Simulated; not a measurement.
`O[CH2][GaH][OH]`, charge 0, multiplicity 1.

Task: Give a relaxed structure at PBE0-D4/def2-TZVP (the Gaussian-basis code of the program). (An estimate is asked.)

Result: Computed: 
```xyz
9

O    -0.4635    1.2954   -0.8640
C     0.6926    0.5150   -0.5703
Ga    0.2897   -0.9330    0.7395
O    -1.3839   -0.8393    1.3732
H    -1.0397    0.7819   -1.4341
H     1.4164    1.2003   -0.1194
H     1.1719    0.1390   -1.4829
H     1.1411   -2.1164    1.2943
H    -1.8245   -0.0429    1.0636
```
This is one stationary point; other conformers may exist.

Wall time of a run on this molecule: PBE0-D4/def2-TZVP vibrational analysis, 1.7 min. It ran on 4 threads of Arm Neoverse V2. Shared host; development build.
